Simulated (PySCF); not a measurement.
Some computed properties have been withheld. Give your best values.

Compound: (Me2In-mu-NHMe)2, C₆H₂₀In₂N₂.
Cartesian coordinates in Å at the PBE0-D3(BJ)/def2-SVP level; atoms count from 1:
```xyz
30
C6H20In2N2 angstrom
In     0.315    0.170    1.637
C      2.279    0.751    2.349
C     -1.545   -0.290    2.645
N      0.642   -1.395    0.063
C     -0.172   -2.602    0.141
In     0.250   -0.010   -1.660
C      2.181    0.478   -2.519
C     -1.652   -0.592   -2.517
N     -0.166    1.531   -0.084
C     -1.483    2.156   -0.091
H      2.966    0.878    1.498
H      2.699   -0.012    3.021
H      2.235    1.702    2.901
H     -1.415   -1.126    3.348
H     -1.909    0.579    3.213
H     -2.318   -0.572    1.913
H      1.628   -1.658    0.060
H     -1.241   -2.337    0.133
H     -0.008   -3.287   -0.711
H      0.005   -3.181    1.066
H      2.896    0.732   -1.720
H      2.105    1.338   -3.201
H      2.587   -0.372   -3.088
H     -1.570   -1.562   -3.029
H     -2.412   -0.685   -1.725
H     -2.006    0.150   -3.248
H      0.548    2.259   -0.132
H     -1.674    2.745   -1.006
H     -1.645    2.827    0.772
H     -2.266    1.383   -0.042
```

```csv
property,level,value
"rotational constants A, B, C",PBE0-D3(BJ)/def2-SVP,?
dipole moment,CAM-B3LYP/def2-SVPD,?
HOMO energy,CAM-B3LYP/def2-SVPD,?
LUMO energy,CAM-B3LYP/def2-SVPD,0.26 eV
lowest singlet excitation,TDDFT CAM-B3LYP/def2-SVPD,"5.70 eV (218 nm, f = 0.082)"
strongest line among the 10 lowest singlet transitions,TDDFT CAM-B3LYP/def2-SVPD,"S4 at 6.26 eV (198 nm, f = 0.324)"
lowest triplet excitation (Tamm–Dancoff),TDA CAM-B3LYP/def2-SVPD,5.41 eV
static isotropic polarisability,CAM-B3LYP/def2-SVPD,161.0 au
13C chemical shifts (computed TMS as zero) by class,GIAO B3LYP/pcSseg-1 (def2-TZVP on In),?
1H chemical shifts (computed TMS as zero) by class,GIAO B3LYP/pcSseg-1 (def2-TZVP on In),"2.57 (H18/H19/H20/H28/H29/H30), -0.04 (H17/H27), -0.20 (H11/H12/H13/H14/H15/H16/H21/H22/H23/H24/H25/H26) ppm"
"isotropic shieldings of nuclei other than C and H, by class",GIAO B3LYP/pcSseg-1 (def2-TZVP on In),217 (N4/N9) ppm
```

Gas-phase values; electronic properties from PySCF, density fitting. Isolated species at its PBE0-D3(BJ)/def2-SVP geometry (one conformer only). Atoms past krypton carry effective core potentials; spin–orbit coupling is left out. Atoms bound to In lack the heavy atom's spin–orbit term in their shielding, so their NMR values are less reliable. NMR classes are plain means over equivalent atoms (diastereotopic ones count apart unless rotation or inversion swaps them), as if these changed places fast; in this geometry the members of some classes differ.

Task: What are the 13C chemical shifts (computed TMS as zero) by class?

Result: 35.4 (C5/C10), -14.3 (C2/C3/C7/C8) ppm.

Task: The rotational constants A, B, C?

Result: 0.880, 0.390, 0.381 GHz.

Task: Give the HOMO energy.

Result: -7.89 eV.

Task: Give the dipole moment.

Result: 0.11 D.

The vertical singlet–triplet gap S1 − T1 is 0.29 eV (TDDFT singlet less Tamm–Dancoff triplet; S1: HOMO→LUMO, weight 0.81; T1: HOMO→LUMO, weight 0.67). In atomic units the dipole is 0.04 e·bohr (1 au = 2.5417 D). The principal polarisabilities are 144.8, 165.5 and 172.7 au; their mean is the isotropic value. No computed singlet falls in the visible range (750 to 380 nm, 1.65 to 3.26 eV); S1 lies 2.44 eV above its blue end. In wavenumbers S1 is 45900 cm⁻¹ (1 eV = 8065.54 cm⁻¹). With B = h/(8π²I), that is 505.379 GHz u Å² over I, the principal moments of inertia are 574.3, 1297.0 and 1325.7 u Å² (most abundant isotopes); the inertial defect Ic − Ia − Ib is -545.6 u Å² (zero for a rigid planar frame, negative otherwise).

Wall time of the runs with 30 atoms in the input: B3LYP/pcSseg-1 In:def2-TZVP NMR shielding, 62 s; TDDFT CAM-B3LYP/def2-SVPD, 2.4 min; PBE0-D3(BJ)/def2-SVP geometry optimisation, 4 min. They ran on 2 threads of Intel Xeon 6975P-C. The times give a sense of scale, and aren't a controlled comparison. The hosts were shared with other jobs.
